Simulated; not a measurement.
Cost and result for the atomization energy of C₃H₉ClOSi (`CC(C)O[SiH2]Cl`) (15 atoms, 14 bonds).

| atom | x (Å) | y (Å) | z (Å) |
| --- | --- | --- | --- |
| C1 | -0.7458 | -0.1693 | 1.4720 |
| C2 | -0.4659 | 0.0559 | 0.0023 |
| C3 | -1.4500 | -0.6556 | -0.8983 |
| O4 | 0.8448 | -0.4308 | -0.3017 |
| Si5 | 2.1243 | 0.5174 | -0.6155 |
| Cl6 | 2.7082 | 1.5868 | 1.0466 |
| H7 | -0.6927 | -1.2358 | 1.7031 |
| H8 | -1.7435 | 0.1928 | 1.7303 |
| H9 | -0.0158 | 0.3550 | 2.0906 |
| H10 | -0.5052 | 1.1348 | -0.2085 |
| H11 | -2.4678 | -0.3119 | -0.7005 |
| H12 | -1.2198 | -0.4689 | -1.9488 |
| H13 | -1.4065 | -1.7330 | -0.7222 |
| H14 | 1.8000 | 1.5335 | -1.6458 |
| H15 | 3.2357 | -0.3711 | -1.0036 |

The species carries charge 0 and has multiplicity 1. All single points use the PBE0-D4/def2-TZVP geometry. It is one conformer, not always the lowest. Program: an electronic-structure code. All runs use 2 threads of an AMD EPYC 7R13 on a shared host and a share of an NVIDIA H100 80 GB. Times are those of one run each, without the atoms' runs, and a repeat can differ threefold. Electronic energies, without spin–orbit coupling; frozen cores. CCSD(T)/CBS adds CCSD(T) − MP2 in def2-TZVPP to the MP2 limit, and its time is that of the two runs behind it. T1 = 0.010. B3LYP takes the VWN-RPA correlation (the form of Gaussian; ORCA's B3LYP/G).

CCSD(T)/CBS is a level of theory with its own doubt, some kJ/mol a heavy atom from the limit and from the frozen cores, so smaller differences don't rank the functionals.

```csv
level,functions,wall time,atomization (kcal/mol),difference from CCSD(T)/CBS,per bond
PBE0-D4/def2-TZVPP,334,3.3 s,1359.8,-1.4,-0.1
PBE-D4/def2-TZVPP (with forces),334,3.7 s,1375.5,14.3,1.0
r2SCAN-D4/def2-TZVPP (with forces),334,3.8 s,1362.3,1.1,0.1
B2PLYP/def2-TZVPP,334,4 s,1343.6,-17.6,-1.3
MP2/def2-QZVPP,638,4.2 s,1365.5,4.3,0.3
B3LYP-D4/def2-TZVPP (with forces),334,4.5 s,1356.6,-4.6,-0.3
ωB97X-V/def2-TZVPP,334,5.5 s,1363.3,2.1,0.2
ωB97M-V/def2-TZVPP (with forces),334,7.5 s,1363.7,2.5,0.2
CCSD(T)/def2-TZVPP,334,14 s,1328.2,-33.0,-2.4
CCSD(T)/CBS(def2),–,18 s,1361.2,0.0,0.0
```

In def2-TZVPP, CCSD(T) changes the Hartree–Fock value by +307.4 kcal/mol (the triples alone add +16.9 kcal/mol) and MP2 changes it by +325.1 kcal/mol; breaking electron pairs costs correlation energy, which Hartree–Fock lacks. The D4 term adds +13.0 kcal/mol with B3LYP and +7.0 kcal/mol with PBE0; it sums over pairs of atoms, weighted by their polarisabilities, and B3LYP, whose exchange is more repulsive, gets the larger term. From PBE to PBE0 (25 % exact exchange), in def2-TZVPP and without D4, the atomization energy moves by −14.5 kcal/mol: exact exchange takes away binding that semilocal exchange gives to molecules.
